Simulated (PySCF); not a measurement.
## Broadened absorption spectrum of C6H9NS

C6H9NS.
SMILES: `C#CCN(C)C(C)=S`

Method: TDDFT wB97X-D/def2-SVPD, vertical, gas phase, core orbitals frozen in the response (PySCF). One conformer (not necessarily the lowest) at the PBE0-D3(BJ)/def2-SVP geometry, without solvent, vibrations or thermal averaging. Torsions of this conformer, `[CH:1]#[C:2][CH2:3][N:4]([CH3:5])[C:6]([CH3:7])=[S:8]`: C2–C3–N4–C5 58°, C3–N4–C6–C7 179°.

Computed states:

| state | E (eV) | f |
| --- | --- | --- |
| S1 | 3.49 | 0.0002 |
| S2 | 5.09 | 0.274 |
| S3 | 6.05 | 0.069 |
| S4 | 6.29 | 0.0055 |
| S5 | 6.39 | 0.052 |
| S6 | 6.51 | 0.0054 |

Each state is given a Gaussian of 0.4 eV full width at half maximum, with ε(max) = 2.175×10⁸ f / Δν̃ (Δν̃ the width in cm⁻¹). The width is an assumption, not a result. The curve ends short of the highest state used, and states not computed would add to its high-energy end.

**Question.** Give the broadened spectrum and its maxima.

**Answer.** 
```
λ (nm)  ε (L mol⁻¹ cm⁻¹)
 209.9              3422
 215.0              1217
 220.1               363
 225.2              1015
 230.3              4334
 235.3             10872
 240.4             17240
 245.5             17862
 250.6             12715
 255.7              6501
 260.8              2483
 265.9               733
 271.0               173
 276.1                33
 281.2                 5
 286.3                 1
 291.4                 0
 296.5                 0
 301.5                 0
 306.6                 0
 311.7                 0
 316.8                 1
 321.9                 1
 327.0                 3
 332.1                 4
 337.2                 7
 342.3                 9
 347.4                11
 352.5                12
 357.6                12
 362.7                11
 367.7                 9
 372.8                 8
 377.9                 6
 383.0                 4
 388.1                 3
 393.2                 2
 398.3                 1
 403.4                 1
 408.5                 0
 413.6                 0
 418.7                 0
 423.8                 0
 428.8                 0
```

Maxima: 355 nm (3.49 eV), ε about 12, made up of S1 (100%); 243 nm (5.09 eV), ε about 18000, made up of S2 (100%) (ε in L mol⁻¹ cm⁻¹; maxima over ε = 5, shares over 10%). At its high-energy end, 5.91 eV, the curve is still rising (ε about 3500, from S3).

**Question.** Coming from long wavelengths, where does ε first pass 100 L mol⁻¹ cm⁻¹?

**Answer.** At about 273 nm (4.55 eV), 1.06 eV above S1.

**Question.** What would ε be at 5.09 eV, the highest of these maxima, with half the width (0.2 eV)?

**Answer.** About 36900 L mol⁻¹ cm⁻¹ against 18500, a factor of about 2.00; a lone state at its own centre would give exactly 2.

**Question.** Does any computed singlet lie in the visible range?

**Answer.** No computed singlet lies in the visible range (380 to 750 nm); the lowest, at 355 nm, stands 0.23 eV above its violet end (3.26 eV).

Cost: about 80 s of CPU time on one thread; the machine was shared, so the figure is rough.
